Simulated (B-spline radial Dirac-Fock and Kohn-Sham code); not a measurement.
Auger decay of the M4 hole in At⁷⁺

System: At⁷⁺, configuration [Xe] 4f14 5d10.

Input of the calculation (task.json; shells as n, l, electrons):

```json
{"items": [{
  "Z": 85,
  "q": 7,
  "cfg": [[1, 0, 2], [2, 0, 2], [2, 1, 6], [3, 0, 2], [3, 1, 6], [3, 2, 10], [4, 0, 2], [4, 1, 6], [4, 2, 10], [4, 3, 14], [5, 0, 2], [5, 1, 6], [5, 2, 10]],
  "A": 210,
  "rrms": 5.5391,
  "do": ["binding", "quiet", "decay"],
  "holes": ["K", "L1", "L2", "L3", "M1", "M2", "M3", "M4", "M5", "N1", "N2", "N3", "N4", "N5", "N6", "N7"]
}]}
```

Command: `python xray_run.py task.json out`

Method: independent-particle rates on relativistic LDA orbitals of the hole state (multipoles up to L = 3, Coulomb Auger matrix elements, transition energies from Dirac-Fock). Computed with an atomic code on a B-spline grid. Kinetic energies are configuration averages from the vacuum level; the two-hole energies are estimated from single-hole states.

```csv
transition,kinetic energy (eV),width (meV),share (%)
M4-N1N4,1190.8,93.5,3.4
M4-N2N4,1334.6,83.8,3.1
M4-N3N4,1478.5,166,6.1
M4-N1N6,1515.5,46.9,1.7
M4-N2N6,1656.7,32.0,1.2
M4-N4N4,1705.4,153,5.6
M4-N4N5,1732.5,302,11.1
M4-N4N6,2033.6,179,6.6
M4-N4N7,2036.9,214,7.9
M4-N5N6,2058.4,206,7.6
M4-N4O3,2134.7,33.7,1.2
M4-N4O4,2215.4,41.0,1.5
M4-N4O5,2219.5,46.8,1.7
M4-N5O4,2242.4,33.4,1.2
M4-N6N6,2357.0,200,7.3
M4-N6N7,2362.4,576,21.2
```

The listed channels hold 88 % of the non-radiative rate. Summed by principal shells, of 2.72 eV in all: MNN 86.9 %, MNO 12.5 %, MOO 0.6 %.
